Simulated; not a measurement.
Values are calculated unless marked as measured or tabulated.
Species: Fe2+. Configuration: [Ne] 3s2 3p5.75 3d6 4d0.25 (fractional occupations, a model configuration). Level of theory: Dirac Kohn-Sham, PBEsol, spin-unpolarised, spherical densities, finite nucleus; open shells fill j = l - 1/2 first; Fermi nuclear charge, rms radius 3.7377 fm (a radial shooting solver on a logarithmic mesh with Libxc functionals).

Unscreened Slater integrals over Kohn-Sham orbitals (cm^-1). Large and small components are both included. Empty in this configuration: 4s1/2.

F0(4d3/2,4d3/2): 42844
F2(4d3/2,4d3/2): 22538
F0(4d3/2,3d5/2): 57427
F2(4d3/2,3d5/2): 8722.1
G2(4d3/2,3d5/2): 3684.8
G4(4d3/2,3d5/2): 2616.1
F0(4d3/2,3d3/2): 57448
F2(4d3/2,3d3/2): 8694.9
G0(4d3/2,3d3/2): 3886.8
G2(4d3/2,3d3/2): 3687.6
F0(4d3/2,3p3/2): 58240
F2(4d3/2,3p3/2): 7326.1
G1(4d3/2,3p3/2): 4101.4
G3(4d3/2,3p3/2): 2872.0
F0(4d3/2,4s1/2): 52161
G2(4d3/2,4s1/2): 13118
F0(3d5/2,3d5/2): 193170
F2(3d5/2,3d5/2): 88690
F4(3d5/2,3d5/2): 55040
F0(3d5/2,3d3/2): 193580
F2(3d5/2,3d3/2): 88875
G2(3d5/2,3d3/2): 88808
G4(3d5/2,3d3/2): 55115
F0(3d5/2,3p3/2): 209870
F2(3d5/2,3p3/2): 98602
G1(3d5/2,3p3/2): 122310
G3(3d5/2,3p3/2): 73893
F0(3d5/2,4s1/2): 100240
G2(3d5/2,4s1/2): 13208
F0(3d3/2,3d3/2): 193990
F2(3d3/2,3d3/2): 89062
F0(3d3/2,3p3/2): 210360
F2(3d3/2,3p3/2): 98844
G1(3d3/2,3p3/2): 122560
G3(3d3/2,3p3/2): 74053
F0(3d3/2,4s1/2): 100300
G2(3d3/2,4s1/2): 13100
F0(3p3/2,3p3/2): 231210
F2(3p3/2,3p3/2): 115530
F0(3p3/2,4s1/2): 102680
G1(3p3/2,4s1/2): 7041.4
F0(4s1/2,4s1/2): 80259

Timing: the calculation behind this took 0.15 s of wall time on one thread (processor not recorded).
